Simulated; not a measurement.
Results of a calculation; reference values are marked as such.
Valence configurations of Fm II (all share [Rn]). Code: a radial shooting solver on a logarithmic mesh with Libxc functionals. Model: scalar-relativistic Kohn-Sham, PBEsol, spin-polarised, spherical densities, finite nucleus; open shells are filled with parallel spins first (spin-orbit coupling, left out, can overturn this in heavy ions); Fermi nuclear charge, rms radius 5.89 fm (estimated from 0.836 A^(1/3) + 0.57 fm). Energies are relative to 5f12 7s1; eigenvalues in eV for spin up.

valence           E (eV)  moment (Bohr magnetons)    e(5f)   e(6d)   e(7p)    e(7s)
5f12 7s1           0.000                        3  -12.366       -       -   -9.959
5f13               0.203                        1   -6.918       -       -        -
5f11.5 7s1.5       1.566                        3  -15.424       -       -  -10.582
5f11.5 6d0.5 7s1   2.620                        4  -14.790  -7.445       -  -10.562
5f12 6d1           3.357                        3  -11.434  -6.025       -        -
5f11 7s2           4.037                        3  -18.612       -       -  -11.163
5f12 7p1           4.562                        3  -14.146       -  -6.354        -
5f11 6d1 7s1       5.867                        5  -17.209  -8.212       -  -11.075
5f11 7s1.5 7p0.5   6.403                        4  -19.471       -  -6.672  -11.973
5f11 7s1 7p1       8.498                        5  -20.249       -  -7.210  -12.654

NIST lists [Rn] 5f12 7s1 as the ground configuration; this level of theory agrees among the configurations tried. The energies are those of spherical high-spin densities, not of single terms.

Cost: 10 timed runs behind this needed 0.35 to 0.38 s of wall time each (median 0.36 s), on one thread (processor not recorded).
